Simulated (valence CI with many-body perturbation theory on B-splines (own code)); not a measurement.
## E1 line list for Es LXIX

Level of theory: configuration interaction combined with many-body perturbation theory (CI+MBPT): three valence electrons over a frozen Dirac-Fock core [Ar] 3d10, a basis of 11 s, 11 p, 10 d, 8 f, 5 g, 2 h functions for each j, with the one-electron correlation potential Σ1 (screened to all orders), the two-electron term Σ2, the three-electron term Σ3, Breit, model QED; selected single and double excitations, second order for the rest, scaled by the run's own slope (own B-spline code, finite nucleus).

No measured spectrum was set against this ion. As an estimate, large intervals hold to a few tenths of a per cent, small ones and those within an open d or f shell to about a per cent.

Lines 1 to 50 of 576 in falling wavelength, among levels below 2094.1 eV, chosen from the strongest by gf and those to the six lowest levels. Wavelengths and rates use the calculated energies. Electric multipoles are in the length gauge, E1 and E2 with the static RPA response of the core. Weak lines are less certain than strong ones. Lines between different terms over intervals too small for the method are left out, as are lines whose strength nearly cancels. Where a level lies close to another of its J and parity, the split of strength between their lines is uncertain.

Levels are named by their leading jj configuration (3d3/2^4 stands for four electrons in 3d with j = 3/2), which in mixed levels can hold well under half, so a name can repeat and another be missing. Letters in brackets count levels of one name in rising energy.

| λ vac (Å) | Upper | Lower | A (s⁻¹) | S (a.u.) with core polarisation | S without |
| --- | --- | --- | --- | --- | --- |
| 83.89 | (4s 4p1/2 4p3/2) J=3/2 [a] | (4s^2 4p3/2) J=3/2 | 6.44e+09 | 7.50e-03 | 7.90e-03 |
| 82.00 | (4p1/2 4p3/2 4f5/2) J=9/2 | (4s 4p3/2 4f5/2) J=7/2 [b] | 2.16e+10 | 5.88e-02 | 6.19e-02 |
| 81.58 | (4p1/2 4d3/2 4d5/2) J=9/2 | (4s 4d3/2 4d5/2) J=7/2 [b] | 2.13e+10 | 5.72e-02 | 6.02e-02 |
| 79.24 | (4p1/2 4p3/2 4d5/2) J=7/2 [b] | (4s 4p3/2 4d5/2) J=5/2 [b] | 3.21e+10 | 6.30e-02 | 6.63e-02 |
| 78.92 | (4p1/2 4p3/2 4f7/2) J=11/2 | (4s 4p3/2 4f7/2) J=9/2 [b] | 4.15e+10 | 1.21e-01 | 1.27e-01 |
| 78.05 | (4p1/2 4d5/2^2) J=9/2 | (4s 4d5/2^2) J=7/2 | 4.21e+10 | 9.88e-02 | 1.04e-01 |
| 77.91 | (4s 4p1/2 4f5/2) J=7/2 | (4s^2 4f5/2) J=5/2 | 4.77e+10 | 8.91e-02 | 9.36e-02 |
| 77.77 | (4p1/2 4p3/2 4f7/2) J=9/2 [b] | (4s 4p3/2 4f7/2) J=7/2 [b] | 3.38e+10 | 7.85e-02 | 8.26e-02 |
| 77.44 | (4s 4p1/2 4d5/2) J=7/2 | (4s^2 4d5/2) J=5/2 | 4.40e+10 | 8.08e-02 | 8.50e-02 |
| 76.87 | (4s 4p1/2 4p3/2) J=5/2 | (4s^2 4p3/2) J=3/2 | 3.82e+10 | 5.14e-02 | 5.41e-02 |
| 76.65 | (4s 4p1/2 4f7/2) J=9/2 | (4s^2 4f7/2) J=7/2 | 5.82e+10 | 1.29e-01 | 1.36e-01 |
| 76.62 | (4p1/2 4d3/2 4d5/2) J=9/2 | (4s 4d3/2 4d5/2) J=9/2 | 2.52e+10 | 5.60e-02 | 5.89e-02 |
| 76.04 | (4p1/2 4d5/2^2) J=5/2 | (4s 4d5/2^2) J=3/2 | 4.05e+10 | 5.27e-02 | 5.55e-02 |
| 74.94 | (4s 4p1/2 4f7/2) J=7/2 [b] | (4s^2 4f7/2) J=7/2 | 4.56e+10 | 7.59e-02 | 7.98e-02 |
| 74.66 | (4s 4p1/2 4f5/2) J=5/2 [b] | (4s^2 4f5/2) J=5/2 | 4.48e+10 | 5.52e-02 | 5.81e-02 |
| 73.91 | (4s 4p1/2 4f7/2) J=5/2 | (4s^2 4f7/2) J=7/2 | 5.48e+10 | 6.55e-02 | 6.88e-02 |
| 73.48 | (4p1/2^2 4p3/2) J=3/2 | (4s 4p1/2 4p3/2) J=3/2 [b] | 4.13e+10 | 3.23e-02 | 3.40e-02 |
| 73.38 | (4s 4p1/2 4d5/2) J=5/2 [b] | (4s^2 4d5/2) J=5/2 | 4.36e+10 | 5.10e-02 | 5.36e-02 |
| 73.22 | (4p1/2 4p3/2 4d3/2) J=7/2 | (4s 4p3/2 4d3/2) J=7/2 | 3.72e+10 | 5.76e-02 | 6.06e-02 |
| 73.01 | (4s 4p1/2^2) J=1/2 | (4s^2 4p1/2) J=1/2 | 8.93e+10 | 3.43e-02 | 3.61e-02 |
| 72.60 | (4p1/2^2 4d5/2) J=5/2 | (4s 4p1/2 4d5/2) J=3/2 | 4.60e+10 | 5.21e-02 | 5.48e-02 |
| 72.21 | (4p1/2 4p3/2 4f5/2) J=7/2 [a] | (4s 4p3/2 4f5/2) J=7/2 [a] | 3.30e+10 | 4.91e-02 | 5.16e-02 |
| 71.97 | (4p1/2 4d5/2^2) J=3/2 | (4s 4d5/2^2) J=5/2 | 7.52e+10 | 5.54e-02 | 5.83e-02 |
| 71.69 | (4p1/2 4p3/2 4f5/2) J=9/2 | (4s 4p3/2 4f5/2) J=9/2 | 3.60e+10 | 6.55e-02 | 6.89e-02 |
| 71.62 | (4p1/2 4d5/2^2) J=5/2 | (4s 4d5/2^2) J=5/2 | 4.64e+10 | 5.05e-02 | 5.31e-02 |
| 71.61 | (4p1/2^2 4d5/2) J=5/2 | (4s 4p1/2 4d5/2) J=5/2 [b] | 5.66e+10 | 6.16e-02 | 6.48e-02 |
| 71.48 | (4p1/2 4p3/2 4f7/2) J=7/2 [a] | (4s 4p3/2 4f7/2) J=5/2 [a] | 4.42e+10 | 6.37e-02 | 6.69e-02 |
| 71.38 | (4p1/2^2 4f5/2) J=5/2 | (4s 4p1/2 4f5/2) J=3/2 | 5.78e+10 | 6.22e-02 | 6.54e-02 |
| 71.14 | (4p1/2 4d3/2^2) J=3/2 | (4s 4d3/2^2) J=5/2 | 7.46e+10 | 5.31e-02 | 5.58e-02 |
| 71.08 | (4p1/2^2 4f5/2) J=5/2 | (4s 4p1/2 4f5/2) J=5/2 [b] | 6.93e+10 | 7.37e-02 | 7.75e-02 |
| 70.87 | (4p1/2^2 4f7/2) J=7/2 | (4s 4p1/2 4f7/2) J=5/2 | 7.19e+10 | 1.01e-01 | 1.06e-01 |
| 70.52 | (4p1/2 4d5/2^2) J=7/2 | (4s 4d5/2^2) J=9/2 | 7.73e+10 | 1.07e-01 | 1.13e-01 |
| 70.21 | (4p1/2 4d5/2^2) J=9/2 | (4s 4d5/2^2) J=9/2 | 4.25e+10 | 7.26e-02 | 7.64e-02 |
| 70.12 | (4p1/2 4p3/2 4f7/2) J=5/2 [b] | (4s 4p3/2 4f7/2) J=3/2 | 7.45e+10 | 7.60e-02 | 7.98e-02 |
| 69.95 | (4p1/2^2 4f7/2) J=7/2 | (4s 4p1/2 4f7/2) J=7/2 [b] | 7.03e+10 | 9.50e-02 | 9.99e-02 |
| 69.88 | (4p1/2 4p3/2 4d5/2) J=3/2 [a] | (4s 4p3/2 4d5/2) J=5/2 [a] | 8.14e+10 | 5.48e-02 | 5.77e-02 |
| 69.42 | (4s 4p1/2 4p3/2) J=3/2 [b] | (4s^2 4p3/2) J=3/2 | 5.89e+10 | 3.89e-02 | 4.09e-02 |
| 69.02 | (4p1/2 4p3/2 4d5/2) J=5/2 [a] | (4s 4p3/2 4d5/2) J=5/2 [a] | 4.76e+10 | 4.64e-02 | 4.88e-02 |
| 68.87 | (4p1/2 4p3/2 4f7/2) J=7/2 [b] | (4s 4p3/2 4f7/2) J=9/2 [a] | 7.46e+10 | 9.62e-02 | 1.01e-01 |
| 68.52 | (4p1/2^2 4f7/2) J=7/2 | (4s 4p1/2 4f7/2) J=9/2 | 1.01e+11 | 1.28e-01 | 1.35e-01 |
| 68.51 | (4p1/2 4p3/2 4f7/2) J=9/2 [b] | (4s 4p3/2 4f7/2) J=9/2 [a] | 4.39e+10 | 6.97e-02 | 7.32e-02 |
| 68.39 | (4s 4p1/2 4p3/2) J=1/2 | (4s^2 4p3/2) J=3/2 | 6.69e+10 | 2.11e-02 | 2.22e-02 |
| 68.37 | (4p1/2^2 4f5/2) J=5/2 | (4s 4p1/2 4f5/2) J=7/2 | 1.20e+11 | 1.14e-01 | 1.20e-01 |
| 68.26 | (4p1/2^2 4d3/2) J=3/2 | (4s 4p1/2 4d3/2) J=5/2 | 1.29e+11 | 8.13e-02 | 8.55e-02 |
| 68.22 | (4p1/2 4p3/2 4f7/2) J=5/2 [a] | (4s 4p3/2 4f7/2) J=7/2 [a] | 5.31e+10 | 4.99e-02 | 5.25e-02 |
| 68.12 | (4p1/2^2 4d5/2) J=5/2 | (4s 4p1/2 4d5/2) J=7/2 | 1.17e+11 | 1.10e-01 | 1.15e-01 |
| 68.11 | (4p1/2 4d3/2 4d5/2) J=7/2 [b] | (4s 4d3/2 4d5/2) J=9/2 | 7.96e+10 | 9.93e-02 | 1.04e-01 |
| 68.06 | (4p1/2 4p3/2 4f7/2) J=9/2 [a] | (4s 4p3/2 4f7/2) J=11/2 | 9.11e+10 | 1.42e-01 | 1.49e-01 |
| 68.00 | (4p1/2 4p3/2 4f5/2) J=7/2 [b] | (4s 4p3/2 4f5/2) J=9/2 | 8.82e+10 | 1.10e-01 | 1.15e-01 |
| 67.13 | (4p1/2 4p3/2 4d5/2) J=7/2 [a] | (4s 4p3/2 4d5/2) J=9/2 | 9.53e+10 | 1.14e-01 | 1.20e-01 |

Time and hardware: the calculation behind this needed 75 s on one thread of Arm Neoverse V2. The host was shared with other jobs, which can slow a run.
